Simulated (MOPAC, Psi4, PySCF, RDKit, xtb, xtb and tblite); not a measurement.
Two geometries of SMILES SCCC#C, singlet, relaxed at GFN2-xTB with one dihedral held; other torsions can differ between them too.

Structure A

```
11

C      2.2083    -0.1271    -0.3691
C      1.0514    -0.4313    -0.3942
C     -0.3601    -0.7559    -0.3967
C     -1.1156     0.0329     0.6850
S     -2.4309     1.1026     0.0002
H      3.2277     0.1191    -0.3585
H     -0.7743    -0.5325    -1.3840
H     -0.4744    -1.8297    -0.2271
H     -1.6399    -0.6335     1.3684
H     -0.4403     0.6646     1.2612
H     -1.6147     1.9326    -0.6470
```

Structure B

```
11

C      2.2193    -0.1479    -0.3438
C      1.0542    -0.4142    -0.4068
C     -0.3679    -0.6900    -0.4388
C     -1.1086     0.0173     0.6944
S     -0.9299     1.8359     0.6293
H      3.2458     0.0648    -0.3122
H     -0.7686    -0.3577    -1.4013
H     -0.5293    -1.7686    -0.3496
H     -2.1799    -0.1678     0.6278
H     -0.7445    -0.3162     1.6673
H      0.4012     1.8285     0.6213
```

Which is lower in energy at the level DF-MP2 (frozen core)/cc-pVTZ // GFN2-xTB run with Psi4, and by how much?

B is lower, by 18.36 kJ/mol (dihedral C2–C3–C4–S5: 120° in A, 60° in B).

E(B) − E(A) in kJ/mol at the other levels, on the same two geometries: GFN2-xTB (xtb and tblite) -9.48; MMFF94 // GFN2-xTB (RDKit) -13.21; B3LYP/def2-TZVP // GFN2-xTB (Psi4) -12.37; B3LYP-D3(BJ)/def2-TZVP // GFN2-xTB (Psi4) -15.22; PBE/def2-TZVP // GFN2-xTB (Psi4) -13.36; PBE-D3(BJ)/def2-TZVP // GFN2-xTB (Psi4) -14.87; wB97X-D/def2-TZVP // GFN2-xTB (Psi4) -14.67; HF/cc-pVTZ // GFN2-xTB (Psi4) -12.53; UFF // GFN2-xTB (RDKit) -9.73; PM3, restricted, heats of formation // GFN2-xTB (MOPAC) -0.36; PM6, restricted, heats of formation // GFN2-xTB (MOPAC) -5.43; GFN1-xTB // GFN2-xTB (xtb) -7.75; restricted B3LYP/6-31G*, spherical d // GFN2-xTB (PySCF) -15.19; restricted Hartree-Fock/6-31G*, spherical d // GFN2-xTB (PySCF) -13.70; restricted M06-2X/6-31G*, spherical d // GFN2-xTB (PySCF) -18.50; restricted MP2 (frozen core)/6-31G*, spherical d // GFN2-xTB (PySCF) -18.65.
